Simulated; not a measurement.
Ge V, configuration [Ar] 3d10 (the NIST ground configuration). Method: Dirac Kohn-Sham, PBEsol, spin-unpolarised, spherical densities, point nucleus; computed with a radial shooting solver on a logarithmic mesh with Libxc functionals.

Radial electron density D(r) = 4 pi r^2 rho(r):

r (bohr)  D(r) (e/bohr)
0.005886          7.477
0.007665          11.15
0.009981          16.08
0.013             22.17
0.01692           28.90
0.02204           35.05
0.02869           38.89
0.03736           38.98
0.04865           35.67
0.06335           32.17
0.08249           33.08
0.1074            39.52
0.1399            45.40
0.1821            42.27
0.2371            30.92
0.3088            23.12
0.4021            25.39
0.5236            28.70
0.6817            23.62
0.8877            13.40
1.156             5.340
1.505             1.513
1.96             0.2918
2.552           0.03282
3.323          0.001668

D(r) has 3 maxima, at r = 0.0329, 0.148, 0.519 bohr, and minima at 0.0697, 0.327 bohr, inside which lie 2.10, 10.98 electrons.

Time and hardware: the calculation behind this took 0.1 s (wall time) on one thread (processor not recorded).
